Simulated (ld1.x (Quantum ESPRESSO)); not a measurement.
## americium: TM pseudisation with revPBE, scalar-relativistic reference atom.

ld1.x (Quantum ESPRESSO) 7.5 was run on this input:

```
&input
   title='Am', zed=95., rel=1, dft='REVPBE', iswitch=3,
   config='[Rn] 5f7 6d0 7s1 7p0',
   nld=4, rlderiv=2.55, eminld=-6.0, emaxld=5.0, deld=0.02
 /
 &inputp
   pseudotype=2, tm=.true., lloc=0,
   nlcc=.true.,
   file_pseudopw='Am.UPF', file_wfcaegen='ae.wfc', file_wfcncgen='nc.wfc', file_beta='beta', file_chi='chi'
 /
4
6P  2  1   6.00   0.00  2.15  2.15  0.0
6D  3  2   0.00   0.00  2.35  2.35  0.0
5F  4  3   7.00   0.00  1.75  1.75  0.0
6S  1  0   2.00   0.00  2.15  2.15  0.0
 &test
   configts(1)='5f7 6s2 6p6 6d0 7s1 7p0'
 /
```

Command:

```bash
ld1.x < Am.in > Am.out
```

Resulting log (shortened: banner, matrices, multipoles, cross overlaps and the repeated all-electron block are left out):

```
Program LD1 v.7.5
     --------------------------- All-electron run ----------------------------

     Am
     scalar relativistic calculation

     atomic number is 95.00
     dft =REVPBE   lsd =0 sic =0 latt =0  beta=0.20 tr2=1.0E-14
     Exchange-correlation= REVPBE
                           (   1   4   4   4   0   0   0)
     mesh =1293 r(mesh) =  99.09937 a.u. xmin = -7.00 dx = 0.01250
     1 Ry =  13.60569312 eV, c = 137.03599908

     n l     nl                  e(Ry)          e(Ha)          e(eV)
     1 0     1S 1( 2.00)     -9236.5917     -4618.2959   -125670.2327
     2 0     2S 1( 2.00)     -1748.7506      -874.3753    -23792.9641
     2 1     2P 1( 6.00)     -1434.2441      -717.1221    -19513.8855
     3 0     3S 1( 2.00)      -446.3526      -223.1763     -6072.9366
     3 1     3P 1( 6.00)      -359.7984      -179.8992     -4895.3064
     4 0     4S 1( 2.00)      -116.1455       -58.0728     -1580.2400
     4 1     4P 1( 6.00)       -87.9354       -43.9677     -1196.4219
     3 2     3D 1(10.00)      -288.8392      -144.4196     -3929.8577
     5 0     5S 1( 2.00)       -26.4097       -13.2048      -359.3221
     5 1     5P 1( 6.00)       -17.5615        -8.7808      -238.9370
     4 2     4D 1(10.00)       -60.9635       -30.4817      -829.4506
     6 0     6S 1( 2.00)        -4.1971        -2.0986       -57.1048
     5 2     5D 1(10.00)        -8.6257        -4.3128      -117.3583
     4 3     4F 1(14.00)       -32.8411       -16.4205      -446.8258
     6 1     6P 1( 6.00)        -2.1426        -1.0713       -29.1511
     5 3     5F 1( 7.00)        -0.6431        -0.3215        -8.7494
     6 2     6D 1( 0.00)        -0.4869        -0.2434        -6.6242
     7 0     7S 1( 1.00)        -0.6540        -0.3270        -8.8976
     7 1     7P 1( 0.00)        -0.3691        -0.1846        -5.0223

     final scf error:  2.2E-15 reached in  35 iterations

     Etot =  -60781.540363 Ry,  -30390.770182 Ha, -826974.985724 eV

     Ekin =   72646.474706 Ry,   36323.237353 Ha,  988405.641314 eV
     Encl = -154899.991688 Ry,  -77449.995844 Ha,-2107521.751661 eV
     Eh   =   22473.868255 Ry,   11236.934127 Ha,  305772.554760 eV
     Exc  =   -1001.891636 Ry,    -500.945818 Ha,  -13631.430137 eV

     normalization and overlap integrals

     s(1S/1S) =  1.000000  <r> =   0.0130  <r2> =    0.0002  r(max) =   0.0076
     s(2S/2S) =  1.000000  <r> =   0.0545  <r2> =    0.0035  r(max) =   0.0460
     s(2P/2P) =  1.000000  <r> =   0.0513  <r2> =    0.0032  r(max) =   0.0396
     s(3S/3S) =  1.000000  <r> =   0.1408  <r2> =    0.0227  r(max) =   0.1298
     s(3P/3P) =  1.000000  <r> =   0.1459  <r2> =    0.0247  r(max) =   0.1331
     s(4S/4S) =  1.000000  <r> =   0.3038  <r2> =    0.1041  r(max) =   0.2890
     s(4P/4P) =  1.000000  <r> =   0.3288  <r2> =    0.1227  r(max) =   0.3115
     s(3D/3D) =  1.000000  <r> =   0.1329  <r2> =    0.0206  r(max) =   0.1090
     s(5S/5S) =  1.000000  <r> =   0.6258  <r2> =    0.4376  r(max) =   0.5967
     s(5P/5P) =  1.000000  <r> =   0.7067  <r2> =    0.5603  r(max) =   0.6677
     s(4D/4D) =  1.000000  <r> =   0.3405  <r2> =    0.1333  r(max) =   0.3154
     s(6S/6S) =  1.000000  <r> =   1.3858  <r2> =    2.1467  r(max) =   1.2632
     s(5D/5D) =  1.000000  <r> =   0.8244  <r2> =    0.7718  r(max) =   0.7472
     s(4F/4F) =  1.000000  <r> =   0.3338  <r2> =    0.1300  r(max) =   0.2715
     s(6P/6P) =  1.000000  <r> =   1.7392  <r2> =    3.4106  r(max) =   1.5237
     s(5F/5F) =  1.000000  <r> =   1.3429  <r2> =    2.2830  r(max) =   0.9595
     s(6D/6D) =  1.000000  <r> =   3.0700  <r2> =   11.1710  r(max) =   2.3306
     s(7S/7S) =  1.000000  <r> =   3.7381  <r2> =   15.7087  r(max) =   3.2662
     s(7P/7P) =  1.000000  <r> =   5.2077  <r2> =   30.4493  r(max) =   4.5205

     ------------------------ End of All-electron run ------------------------

     --------------------- Generating NC pseudopotential ---------------------

      Generating local pot.: lloc=0, matching radius rcloc =   2.1500

      Computing core charge for nlcc:

       r > 0.98 : true rho core
       r < 0.98 : rho core = a sin(br)/r    a=  33.41  b=   2.68

      Integrated core pseudo-charge :  17.35

      Wfc   6P  rcut= 2.162  Using Troullier-Martins method

      Wfc   6D  rcut= 2.331  Using Troullier-Martins method

      Wfc   5F  rcut= 1.770  Using Troullier-Martins method

     ------------------- End of pseudopotential generation -------------------

     Computing logarithmic derivative in   2.55971
     Computing logarithmic derivative in   2.55971
     Computing the partial wave expansion
       no projector for channel:   0
     R is outside the sphere for l=    1 j= 0.00
     R is outside the sphere for l=    2 j= 0.00
     R is outside the sphere for l=    3 j= 0.00

     ---------------------- Testing the pseudopotential ----------------------

     Am
     scalar relativistic calculation

     atomic number is 95.00   valence charge is 17.00
     dft =REVPBE   lsd =0 sic =0 latt =0  beta=0.20 tr2=1.0E-14
     mesh =1293 r(mesh) =  99.09937 xmin = -7.00 dx = 0.01250

     n l     nl             e AE (Ry)        e PS (Ry)    De AE-PS (Ry)
     4 3     5F   1( 7.00)       -0.64307       -0.64307       -0.00000
     1 0     6S   1( 2.00)       -4.19713       -4.19713       -0.00000
     2 1     6P   1( 6.00)       -2.14257       -2.14257        0.00001
     3 2     6D   1( 0.00)       -0.48687       -0.48687       -0.00000
     2 0     7S   1( 1.00)       -0.65396       -0.76219        0.10823  !
     3 1     7P   1( 0.00)       -0.36913       -0.37506        0.00593  !

     eps = 4.4E-15  iter = 18

     Etot =  -60781.540363 Ry,  -30390.770182 Ha, -826974.985724 eV
     Etotps =  -205.674532 Ry,    -102.837266 Ha,   -2798.344568 eV

     Ekin =     102.559451 Ry,      51.279726 Ha,    1395.392419 eV
     Encl =    -338.817633 Ry,    -169.408816 Ha,   -4609.848737 eV
     Ehrt =     145.454546 Ry,      72.727273 Ha,    1979.009911 eV
     Ecxc =     -62.171630 Ry,     -31.085815 Ha,    -845.888113 eV
     (Ecc =     -37.281657 Ry,     -18.640828 Ha,    -507.242784 eV)
     Epseu=     -52.699266 Ry,     -26.349633 Ha,    -717.010047 eV

     ---------------------- End of pseudopotential test ----------------------
```

The potential misses its own reference levels by up to 1.5 eV, so it is not fit for use. ld1.x takes every shell without a wave as core, so the model core holds the 7s electrons as well and exchange and correlation see them twice. This cancels in the reference configuration, but the file is broken for other ones, and its errors say nothing about a proper core correction.

Generation and configuration tests took about 4.3 s on one core of a shared server CPU.
